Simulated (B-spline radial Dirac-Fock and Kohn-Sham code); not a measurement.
# X-ray scattering factor of Pd⁴⁺

System: the Pd⁴⁺ ion, [Kr] 4d5 5s1 (an excited configuration).

Input file task.json (cfg lists n, l and occupation; rrms is the nuclear radius in fm):

```json
{"items": [{
  "Z": 46,
  "q": 4,
  "cfg": [[1, 0, 2], [2, 0, 2], [2, 1, 6], [3, 0, 2], [3, 1, 6], [3, 2, 10], [4, 0, 2], [4, 1, 6], [4, 2, 5], [5, 0, 1]],
  "A": 106,
  "rrms": 4.5318,
  "do": ["scatter"],
  "s": [0.0, 0.04, 0.05, 0.07, 0.08, 0.1, 0.12, 0.15, 0.19, 0.24, 0.29, 0.36, 0.45, 0.56, 0.69, 0.86, 1.07, 1.32, 1.64, 2.04, 2.52, 3.13, 3.88],
  "pz": [0, 0.1, 0.14, 0.21, 0.3, 0.43, 0.61, 0.88, 1.3, 1.8, 2.6, 3.8, 5.4, 7.8, 11.0, 16.0, 23.0, 33.0, 48.0, 68.0, 98.0],
  "hv_scatter": [2000, 8047.8, 10000, 17479.3, 50000, 100000, 200000, 1000000]
}]}
```

Run with: `python xray_run.py task.json out`

Method: Dirac-Fock orbitals of the configuration average with a finite nucleus. Computed with a radial atomic solver. f₀ is the Fourier transform of the spherical electron density, S the Waller-Hartree incoherent function, and s = sin θ/λ.

```tsv
s (Å⁻¹)	f₀	S
0	42.000	0.000
0.04	41.696	0.361
0.05	41.528	0.555
0.07	41.090	1.042
0.08	40.824	1.326
0.1	40.207	1.953
0.12	39.491	2.632
0.15	38.273	3.693
0.19	36.474	5.112
0.24	34.111	6.839
0.29	31.780	8.498
0.36	28.756	10.674
0.45	25.438	13.210
0.56	22.274	15.992
0.69	19.518	18.810
0.86	16.789	21.689
1.07	13.931	24.419
1.32	10.984	27.074
1.64	8.226	29.829
2.04	6.316	32.436
2.52	5.213	34.665
3.13	4.279	36.619
3.88	3.240	38.209
```

f₀ starts at the number of electrons, 42, and has fallen to half at s ≈ 0.62 Å⁻¹. The sum of ⟨r²⟩ over the electrons is 26.08 bohr².
